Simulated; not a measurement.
Species: Ba4+. Configuration: [Kr] 4d10 5s1.75 5p4.25 (fractional occupations, a model configuration).

All-electron calculation, scalar-relativistic Kohn-Sham, B86b exchange with PBE correlation, spin-polarised, spherical densities, finite nucleus; open shells are filled with parallel spins first (spin-orbit coupling, left out, can overturn this in heavy ions); Fermi nuclear charge, rms radius 4.8378 fm. Program: a radial shooting solver on a logarithmic mesh with Libxc functionals.

Energy parts (eV):
| part | energy |
|---|---|
| total | -221290.45 |
| kinetic | 233597.97 |
| electron-nucleus | -533348.48 |
| Hartree | 83823.29 |
| exchange-correlation | -5363.23 |

Orbitals (lengths in bohr, moments of r in powers of bohr; r(90%) holds 90 % of the orbital's charge):
1s up: occ. 1; eigenvalue (eV) -37301.76; <1/r> 60.70; r(90%) 0.0461
1s down: occ. 1; eigenvalue (eV) -37301.62; <1/r> 60.70; r(90%) 0.0461
2s up: occ. 1; eigenvalue (eV) -5930.288; <1/r> 13.96; r(90%) 0.170
2s down: occ. 1; eigenvalue (eV) -5930.221; <1/r> 13.96; r(90%) 0.170
2p up: occ. 3; eigenvalue (eV) -5322.201; <1/r> 13.28; r(90%) 0.157
2p down: occ. 3; eigenvalue (eV) -5322.095; <1/r> 13.28; r(90%) 0.157
3s up: occ. 1; eigenvalue (eV) -1283.842; <1/r> 5.044; r(90%) 0.428
3s down: occ. 1; eigenvalue (eV) -1283.730; <1/r> 5.044; r(90%) 0.428
3p up: occ. 3; eigenvalue (eV) -1088.856; <1/r> 4.785; r(90%) 0.434
3p down: occ. 3; eigenvalue (eV) -1088.729; <1/r> 4.785; r(90%) 0.434
3d up: occ. 5; eigenvalue (eV) -805.6138; <1/r> 4.535; r(90%) 0.417
3d down: occ. 5; eigenvalue (eV) -805.4921; <1/r> 4.535; r(90%) 0.417
4s up: occ. 1; eigenvalue (eV) -284.1192; <1/r> 2.085; r(90%) 0.968
4s down: occ. 1; eigenvalue (eV) -283.8607; <1/r> 2.085; r(90%) 0.967
4p up: occ. 3; eigenvalue (eV) -221.1649; <1/r> 1.921; r(90%) 1.04
4p down: occ. 3; eigenvalue (eV) -220.8953; <1/r> 1.922; r(90%) 1.04
4d up: occ. 5; eigenvalue (eV) -129.6996; <1/r> 1.659; r(90%) 1.20
4d down: occ. 5; eigenvalue (eV) -129.3298; <1/r> 1.662; r(90%) 1.20
5s up: occ. 1; eigenvalue (eV) -71.3008; <1/r> 0.8379; r(90%) 2.24
5s down: occ. 0.75; eigenvalue (eV) -69.4036; <1/r> 0.8415; r(90%) 2.24
5p up: occ. 3; eigenvalue (eV) -55.0027; <1/r> 0.7357; r(90%) 2.53
5p down: occ. 1.25; eigenvalue (eV) -53.0681; <1/r> 0.7340; r(90%) 2.56

The highest occupied level is 5p down at -53.068 eV. The spin density at the nucleus is 34.76 e/bohr^3 (1s -0.42, 2s 0.19, 3s 0.12, 4s 0.39, 5s 34.48). Summed over all electrons, <r^2> = 33.40 bohr^2, which gives a Langevin (diamagnetic) susceptibility term of -26.5 x 10^-6 cm^3/mol. The electron density at the nucleus is 3.344e+05 e/bohr^3 (large components only). Spin moment in Bohr magnetons: 2.

Run time: the calculation behind this needed 0.22 s on one thread (processor not recorded).
